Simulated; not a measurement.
Starting geometry of a relaxation: MoO2, start arrangement: linear chain, atoms in the order O-Mo-O.

```xyz
3

O      0.0000     0.0000    -2.1830
Mo     0.0000     0.0000     0.0000
O      0.0000     0.0000     2.1830
```
Charge 0, spin multiplicity 1.

Question: Describe the outcome of relaxing it with PBE-D3(BJ)/def2-TZVP with def2 ECPs, restricted.

Answer: After 6 energy evaluations the energy has fallen by 408.2 kJ/mol and the network of the start is kept, and the end is a linear chain O–Mo–O. The end point (D∞h): saddle of order 2, 317i, 317i cm⁻¹. The lowest imaginary mode moves mainly O1, O3. The symmetry of the start probably held the run here.
Pushed off the saddle, the structure relaxes by a further 187.6 kJ/mol and now the bonds are those of the previous point: a bent chain O–Mo–O (now against before: Mo–O 1.68 against 1.77 Å; sorted bond angles differing by up to 76°). The end point (C2v): minimum.

Final geometry:
Bond lengths (Å): O1–Mo2 1.682, Mo2–O3 1.682; angles (°): O1–Mo2–O3 103.7.

Spin–orbit coupling is left out, which matters for heavy atoms. The multiplicity was held at 1; other spin states were not compared, and one may lie lower. Bonds are judged by distance (1.2 times the sum of covalent radii, 1.32 for bridging hydrogen, 1.5 where pieces are held stiffly; atoms across a flat four-ring of two O, N, S or halogen bridges, and doubly bridged s-block atoms, are not joined).
